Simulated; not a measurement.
All-electron atom: the vanadium ion V+ in [Ar] 3d3.5 4d0.5 (fractional occupations, a model configuration). Calculated with a radial shooting solver on a logarithmic mesh with Libxc functionals: non-relativistic Kohn-Sham, r2SCAN, spin-polarised, spherical densities, point nucleus; open shells are filled with parallel spins first; meta-GGA in the generalised Kohn-Sham scheme.

Normalised radial functions P(r) = r R(r), r in bohr:

```
   r/bohr * 2p down (the largest magnitude, 1.86, reaches the edge; | marks zero)
 0.004555 *
 0.005261 *
 0.006075 *
 0.007016 |*
 0.008168 |*
 0.009433 |*
  0.01089 |*
  0.01268 | *
  0.01465 | *
  0.01692 |  *
  0.01969 |  *
  0.02274 |   *
  0.02627 |     *
  0.03033 |      *
  0.03531 |        *
  0.04078 |           *
   0.0471 |             *
  0.05483 |                 *
  0.06332 |                     *
  0.07313 |                         *
  0.08514 |                              *
  0.09832 |                                    *
   0.1136 |                                         *
   0.1311 |                                             *
   0.1527 |                                                  *
   0.1763 |                                                     *
   0.2036 |                                                      *
    0.237 |                                                     *
   0.2738 |                                                  *
   0.3162 |                                             *
   0.3681 |                                      *
   0.4251 |                               *
   0.4909 |                       *
   0.5669 |                *
     0.66 |          *
   0.7622 |     *
   0.8803 |  *
    1.025 |*
    1.184 |*
    1.367 *
    1.591 *
    1.838 *
    2.122 *
    2.451 *
    2.853 *
    3.295 *
    3.806 *
     4.43 *
    5.117 *
    5.909 *
    6.879 *
    7.945 *
    9.175 *
     10.6 *
    12.34 *
    14.25 *
    16.45 *
    19.15 *
    22.12 *
```

2p down: eigenvalue -512.30 eV, 0 radial nodes, <r> = 0.274 bohr, 90 % of the charge inside 0.450 bohr.

Cost: the run behind this needed 0.13 s on one thread (processor not recorded).
